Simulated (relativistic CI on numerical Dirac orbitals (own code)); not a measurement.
# Cm²⁺: 5f valence photoemission

Computed with this model: Dirac-Coulomb-Breit CI, separate exchange-only KLI orbitals for each configuration, model QED, valence Slater integrals scaled by 0.8, multiplet model of photoemission in the sudden approximation; configurations [Rn] 5f8 → [Rn] 5f7; 80 K; Lorentzian 0.2 eV and Gaussian 0.3 eV FWHM. Energies are those of the free ion, without screening or charge transfer. The energies are binding energies and can lie tens of eV above those of solids. S is read from ⟨S²⟩ = S(S + 1).

Computed curve for free ion, scaled to 100 at the maximum (points under 2 are left out and the grid is thinned):

Energy (eV), Intensity and a bar:
```
     17.3        2.4 
     17.5        5.0 #
     17.6        8.5 ##
     17.8       30.2 #########
     18.0       53.3 ################
     18.2       27.1 ########
     18.3       14.3 ####
     18.5        4.8 #
     18.7        2.7 
     18.9        2.1 
     19.3        2.1 
     19.5        2.7 
     19.7        4.3 #
     19.9       10.8 ###
     20.0       17.9 #####
     20.2       27.3 ########
     20.4       22.6 ######
     20.6       29.1 ########
     20.7       36.9 ###########
     20.9       73.6 ######################
     21.1      100.0 ##############################
     21.3       72.6 ######################
     21.4       50.4 ###############
     21.6       24.1 #######
     21.8       23.7 #######
     22.0       44.3 #############
     22.1       48.4 ##############
     22.3       40.5 ############
     22.5       45.8 #############
     22.7       32.3 #########
     22.8       26.8 ########
     23.0       25.4 #######
     23.2       15.1 ####
     23.4       12.0 ###
     23.5       11.7 ###
     23.7        7.1 ##
     23.9        3.9 #
     24.1        3.4 
     24.2        3.5 
     24.4        2.4
```

The ground state has S = 2.77, and the centroid lies at 21.03 eV.
